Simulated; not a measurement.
Mulliken charges of C$_{3}$H$_{5}$B (`B1C=CC1`) from PBE/def2-TZVPP (PBE0-D4/def2-TZVP geometry).

```csv
atom,x (Å),y (Å),z (Å),charge (e)
B1,-0.713,0.548,-0.445,-0.035
C2,0.538,1.116,0.155,-0.049
C3,0.799,-0.218,0.216,-0.107
C4,-0.556,-0.851,0.302,-0.172
H5,-1.284,0.825,-1.457,-0.006
H6,1.223,1.949,0.098,0.100
H7,1.739,-0.736,0.016,0.095
H8,-0.717,-1.794,-0.220,0.070
H9,-0.941,-0.884,1.318,0.104
```

Task: By hand: the dipole of these point charges (1 e Å = 4.8032 D).

Result: Σ q r = (0.156, -0.002, 0.075) e Å, of length 0.173 e Å = 0.83 D.

Task: How does the dipole of the full density compare? (An estimate is asked.)

Result: the program gave: (0.230, -0.105, 0.053) e Å, 1.24 D; the point charges give 0.67 times that, at 26° from its direction.

Point charges leave out the atoms' own dipoles, such as those of lone pairs, and Mulliken's split depends on the basis, so the two needn't agree.

Wall-clock times of runs on this molecule (9 atoms): PBE0-D4/def2-TZVPP single point, 2.7 s; PBE0-D4/def2-TZVP relaxation, 23 s; PBE0-D4/def2-TZVP vibrational analysis, 1.8 min. They ran on 2 threads of Arm Neoverse V1. The hosts were shared, and the program was a development build.
